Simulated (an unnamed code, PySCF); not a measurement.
This unnamed-code input computes a CCSD(T)/cc-pVDZ energy:

Unnamed-code input:
```yaml
crystal:
  periodic: [false, false, false]
  atoms:
    - {symbol: C, position_ang: [1.53788800, -0.00507245, 0.00900371]}
    - {symbol: C, position_ang: [0.06007826, 0.06220676, -0.07739376]}
    - {symbol: C, position_ang: [-0.99362372, 0.71357322, 0.32251957]}
    - {symbol: C, position_ang: [-1.10452683, -0.84476233, -0.24609088]}
    - {symbol: H, position_ang: [1.80518062, -0.92399338, 0.55106033]}
    - {symbol: H, position_ang: [2.00061200, -0.08763088, -0.98291102]}
    - {symbol: H, position_ang: [1.97797608, 0.85910783, 0.52264672]}
    - {symbol: H, position_ang: [-1.28372466, 1.35963751, 1.14481047]}
    - {symbol: H, position_ang: [-1.49893834, -0.76279241, -1.28383829]}
basis:
  gaussian:
    orbitals: cc-pVDZ
total_charge: -1
magnetization: {spin_polarized: false}
correlation: {method: ccsd_t, electrons: outside_noble_gas}
```

Task: Write an input for the same energy in PySCF and say what it gives.

Result: 
```python
from pyscf import gto, scf, mp, cc as ccmod

mol = gto.M(
    atom='''
    C     1.53788800   -0.00507245    0.00900371
    C     0.06007826    0.06220676   -0.07739376
    C    -0.99362372    0.71357322    0.32251957
    C    -1.10452683   -0.84476233   -0.24609088
    H     1.80518062   -0.92399338    0.55106033
    H     2.00061200   -0.08763088   -0.98291102
    H     1.97797608    0.85910783    0.52264672
    H    -1.28372466    1.35963751    1.14481047
    H    -1.49893834   -0.76279241   -1.28383829
    ''',
    basis='cc-pvdz',
    charge=-1,
    spin=0,
    verbose=4,
)

mf = scf.RHF(mol)
mf.conv_tol = 1e-10
mf.max_cycle = 100
mf.kernel()
mp2 = mp.MP2(mf, frozen=4).run()
cc = ccmod.CCSD(mf, frozen=4)
cc.max_cycle = 100
cc.kernel()
et = cc.ccsd_t()
print(f'E(CCSD(T)) = {cc.e_tot + et:.9f}')
```
It gives -154.77822 Eh, and the unnamed code -154.77821 Eh, a difference of 0.01 mEh.

It need not be the lowest isomer of its formula. Whether it binds its extra electron was not tested at this geometry.
